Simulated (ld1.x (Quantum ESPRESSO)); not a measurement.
Bi (Z = 83): TM pseudisation with PBEsol, scalar-relativistic reference atom.

bismuth, norm-conserving Troullier–Martins (Kleinman–Bylander form), made with ld1.x (Quantum ESPRESSO) 7.5 (PBEsol, scalar-relativistic). Core [Xe] 4f14, reference 5d10 6s1.5 6p3.5. Waves: 6s (bound): rc 1.75 bohr; 6p (bound): rc 1.90 bohr; 5d (bound): rc 1.35 bohr. Local part: all-electron potential smoothed inside 1.40 bohr (lloc = -1). Core correction: a·sin(br)/r model core, default radius (core density twice the valence density).

What the tests gave:

- Cutoffs needed: 60 Ry and 100 Ry (the cutoffs (Ry, on a coarse ladder) from which the occupation-weighted sum of valence levels, in a spherical-Bessel basis at the reference potential, stays within 10 and 1 mRy of its value at 400 Ry)
- Ghost test: ghost states, extra bound levels that the all-electron valence spectrum of the same l lacks: s at -175.1 eV, p at -51.0 eV; a true bound ghost makes a file unfit for plane-wave use (spherical-Bessel basis up to 400 Ry, 20 bohr box)
- Largest excitation error: -163 meV (all-electron minus pseudo) for 5d9 6s2 6p4, out of 7 test configurations

Generation and tests took about 1.3 s on one core of a shared server CPU.
